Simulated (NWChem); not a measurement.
```
                      SMILES   formula       geometry optimised at
-  -------------------------  --------  --------------------------
A             C1(=O)SC(=C)C1    C4H4OS               PBE0/def2-SVP
B  [Cr]([F])(=[S])([OH])=[S]   CrHS2OF         PBE-D3(BJ)/def2-SVP
C                Fc1coc(F)c1   C4H2F2O               PBE0/def2-SVP
D             [Si](O)(C)(O)S  CH6O2SSi  B3LYP/6-31G* (spherical d)
```

### Question
Rank by dipole moment, lowest first, as NWChem gives it at PBE/6-31G*. Flexible species stand in one conformer each, which need not be the lowest.

### Answer
C (0.12 D), D (0.90 D), B (2.06 D), A (2.67 D)
